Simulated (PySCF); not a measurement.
# ¹⁹F chemical shifts

Computational details: structure optimised with GFN2-xTB, PBE0/pcSseg-1 with gauge-including orbitals, in PySCF 2.14 (no solvent model, no relativistic terms, a single conformation, fast rotation and ring inversion assumed for equivalent nuclei).

Shieldings were converted by a linear fit to measured shifts: ¹⁹F (scatter 6.0 ppm rms, 7.0 ppm with the 5 outliers that the fit left out vs CFCl3, solution or neat liquid, with a term for F on sp3 carbon). Occasional misses reach two or three times the rms, and more in compound classes unlike the fitted ones.

Problem. Give the ¹⁹F shifts of `FC[Si@@H]1C[SiH2][C@@H](F)C1`, `C[Si@@H]1C[SiH2][C@H]1C(F)F`, `FC(F)[C@@H]1C[C@@H]1[SiH2][SiH3]`, `Fc1c[pH]c2ccccc12`, `C[C@@]1(OC(F)F)C[C@H](F)O[C@@H]1F`.

Solution. 
| compound | environment | δ (ppm) |
| --- | --- | --- |
| [F:1][CH2:2][Si@@H:3]1[CH2:4][SiH2:5][C@@H:6]([F:7])[CH2:8]1 | F7: fluorine on an sp3 carbon | -203.6 |
| [F:1][CH2:2][Si@@H:3]1[CH2:4][SiH2:5][C@@H:6]([F:7])[CH2:8]1 | F1: fluorine on an sp3 carbon | -276.3 |
| [CH3:1][Si@@H:2]1[CH2:3][SiH2:4][C@H:5]1[CH:6]([F:7])[F:8] | F7: fluorine of a CF2 group | -89.6 |
| [CH3:1][Si@@H:2]1[CH2:3][SiH2:4][C@H:5]1[CH:6]([F:7])[F:8] | F8: fluorine of a CF2 group | -113.6 |
| [F:1][CH:2]([F:3])[C@@H:4]1[CH2:5][C@@H:6]1[SiH2:7][SiH3:8] | F3: fluorine of a CF2 group | -103.2 |
| [F:1][CH:2]([F:3])[C@@H:4]1[CH2:5][C@@H:6]1[SiH2:7][SiH3:8] | F1: fluorine of a CF2 group | -111.8 |
| Fc1c[pH]c2ccccc12 | fluorine on an unsaturated ring | -107.9 |
| [CH3:1][C@@:2]1([O:3][CH:4]([F:5])[F:6])[CH2:7][C@H:8]([F:9])[O:10][C@@H:11]1[F:12] | F5: fluorine of a CF2 group | -69.8 |
| [CH3:1][C@@:2]1([O:3][CH:4]([F:5])[F:6])[CH2:7][C@H:8]([F:9])[O:10][C@@H:11]1[F:12] | F6: fluorine of a CF2 group | -84.6 |
| [CH3:1][C@@:2]1([O:3][CH:4]([F:5])[F:6])[CH2:7][C@H:8]([F:9])[O:10][C@@H:11]1[F:12] | F9: fluorine on an sp3 carbon | -103.9 |
| [CH3:1][C@@:2]1([O:3][CH:4]([F:5])[F:6])[CH2:7][C@H:8]([F:9])[O:10][C@@H:11]1[F:12] | F12: fluorine on an sp3 carbon | -127.2 |

Problem. Match the shifts -54.1, -62.3, -102.2, -261.5 ppm to `C=NC[Si]([SiH3])([SiH3])CF`, `F/C=C(\[SiH3])C[SiH2]N[SiH3]`, `FC(F)(F)c1cocp1`, `FC(F)(F)c1occp1`.

Solution. -54.1: FC(F)(F)c1cocp1 (fluorine of a CF3 group); -62.3: FC(F)(F)c1occp1 (fluorine of a CF3 group); -102.2: F/C=C(\[SiH3])C[SiH2]N[SiH3] (vinylic fluorine); -261.5: C=NC[Si]([SiH3])([SiH3])CF (fluorine on an sp3 carbon).

Time and hardware: 9 timed runs behind this (PBE0/pcSseg-1 NMR shielding; inputs of 11 to 20 atoms) needed 19 to 89 s of wall time each (median 50 s), on one thread of various AMD EPYC, Arm Neoverse and Intel Xeon processors. The hosts were shared, so the times are rough.
